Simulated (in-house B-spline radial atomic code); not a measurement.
**Binding energies in At2+**

NIST's tabulated ground configuration is [Xe] 4f14 5d10 6s2 6p3; each binding energy is the energy of the ion with one electron taken from that subshell, relaxed, less that of the parent. Level of theory: Dirac-Kohn-Sham PBE0, spherical fractional occupations, Fermi nucleus of rms radius 5.53912 fm; calculated with a B-spline radial code for spherical atoms. Energies include first-order Breit, QED and recoil terms.

Caution: exact exchange at fractional occupations of open shells leaves self-interaction of up to several eV.

```csv
subshell,X-ray name,binding energy (eV),-ε (eV),relaxation (eV)
1s,K,95965.5,95869.0,-593.7
2s,L1,17457.2,17423.7,-106.1
2p1/2,L2,16824.9,16755.7,-139.6
2p3/2,L3,14236.7,14155.0,-123.9
3s,M1,4299.7,4284.5,-30.5
3p1/2,M2,3999.6,3980.8,-33.1
3p3/2,M3,3417.6,3392.7,-33.0
3d3/2,M4,2931.9,2897.3,-40.0
3d5/2,M5,2810.4,2773.9,-40.1
4s,N1,1045.4,1034.4,-14.5
4p1/2,N2,912,900.6,-14.5
4p3/2,N3,767,753.3,-15.2
4d3/2,N4,550.3,535.8,-15.2
4d5/2,N5,523.5,508.2,-15.5
4f5/2,N6,240.3,224.5,-15.5
4f7/2,N7,234.1,217.9,-15.7
5s,O1,219.8,212.1,-8.4
5p1/2,O2,171.3,163.7,-8.1
5p3/2,O3,141.8,133.7,-8.4
5d3/2,O4,71.33,63.88,-7.44
5d5/2,O5,67.47,59.88,-7.53
6s,P1,43.51,38.84,-4.77
6p,-,27.79,23.44,-4.37
```

Relaxation = -ε minus the binding energy without Breit, QED and recoil terms. With a density functional, K lines can miss by some tenths of a per cent, more in light atoms. For a density functional the relaxation so defined is negative, because -ε of a Kohn-Sham level is smaller than the binding energy.

Emission lines follow as differences of binding energies, with λ = 12398.42 eV·Å / E:

```tsv
line	holes	energy (eV)	wavelength (Å)
K-L3	1s → 2p3/2	81728.8	0.1517
K-L2	1s → 2p1/2	79140.6	0.15666
K-M3	1s → 3p3/2	92547.9	0.13397
L3-M5	2p3/2 → 3d5/2	11426.3	1.0851
L2-M4	2p1/2 → 3d3/2	13893.0	0.89242
L1-M3	2s → 3p3/2	14039.6	0.8831
L3-M1	2p3/2 → 3s	9937.0	1.2477
L2-N4	2p1/2 → 4d3/2	16274.6	0.76183
M5-N7	3d5/2 → 4f7/2	2576.3	4.8125
M4-N6	3d3/2 → 4f5/2	2691.6	4.6063
```

Question: What screening constant σ does Moseley's law, E = (3/4)·13.6057 eV·(Z - σ)², need for K-L3?

Answer: σ = -4.49.

Moseley's non-relativistic formula needs a falling, then negative, screening constant for heavy elements, because relativity binds the 1s electron more strongly than the formula allows.

Question: What does it cost to remove both a 2p3/2 and a 3p1/2 electron?

Answer: 18357 eV, which is 120.6 eV more than the two single binding energies together.

Question: What does it cost to remove both a 3d5/2 and a 4p1/2 electron?

Answer: 3766.9 eV, which is 44.52 eV more than the two single binding energies together.

Question: What does it cost to remove both a 1s and a 6s electron?

Answer: 96023 eV, which is 13.82 eV more than the two single binding energies together.

Run times: 37 timed runs behind this took 1.5 to 1.9 s of wall time each (median 1.6 s), on one thread (processor not recorded).
